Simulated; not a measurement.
**Reading a saddle point**

A first-order saddle point of CH$_{7}$NO$_{2}$Si, singlet, PBE0-D4/def2-TZVP, with one imaginary mode of 1521i cm⁻¹:

H1  (-0.736, 1.583, -0.701)
N2  (-0.723, 0.799, 0.336)
C3  (0.046, -0.207, 0.027)
Si4  (0.419, -1.670, 1.191)
O5  (0.609, -0.257, -1.129)
H6  (0.235, 0.738, -1.684)
O7  (-0.405, 1.780, -1.833)
H8  (-1.146, 0.787, 1.251)
H9  (-0.057, -2.919, 0.551)
H10  (-0.293, -1.447, 2.478)
H11  (1.882, -1.733, 1.420)
H12  (0.169, 2.546, -1.908)
(Å)

Program: an electronic-structure code. Basis: def2-TZVPP and def2-QZVPP. Cores are frozen in the correlated methods. Extrapolation: Hartree–Fock as exp(−7.88 √X), correlation as X^−2.97.

**Question.** Which contacts change along the imaginary mode, and what lies on either side? (A judgement: the text doesn't fix the answer.)

**Answer.** Computed: The step is CH₅NOSi ([NH2][C]([O])[SiH3]) + H₂O → CH₅NOSi ([NH][C]([OH])[SiH3]) + H₂O, with the molecules in contact on both sides. Shortening one way: H1–O7, O5–H6; lengthening the same way: H1–N2, H6–O7.
| pair | one side (Å) | saddle (Å) | other side (Å) |
| --- | --- | --- | --- |
| H1–O7 | 2.00 | 1.20 | 0.98 |
| O5–H6 | 1.86 | 1.20 | 0.99 |
| H1–N2 | 1.02 | 1.30 | 1.87 |
| H6–O7 | 0.98 | 1.23 | 1.74 |

**Question.** Which side is lower, and how far does the saddle lie above each? (Judge from chemistry; the value comes from the calculation.)

**Answer.** By the calculation: The side with H1–N2, H6–O7 short is lower by 0.360 eV; the saddle lies 0.940 eV above it and 0.580 eV above the other (CCSD(T) at an estimated basis limit (MP2 extrapolated from triple and quadruple zeta, plus CCSD(T) − MP2 in triple zeta); electronic energies).

The T1 diagnostic stays at or below 0.016.

Labels in which every atom is bracketed show which atoms are joined, not bond orders.

For scale, one of the runs: CCSD(T)/def2-TZVPP, 264 basis functions, launched by `dft run in.yaml --threads 8 --pin off --events-out ev --progress --plain --max-ram 19148MiB`. The run took 23 s on 8 CPU threads of an Intel Xeon 6975P-C (shared host), with 7.3 GiB of host memory at its peak.
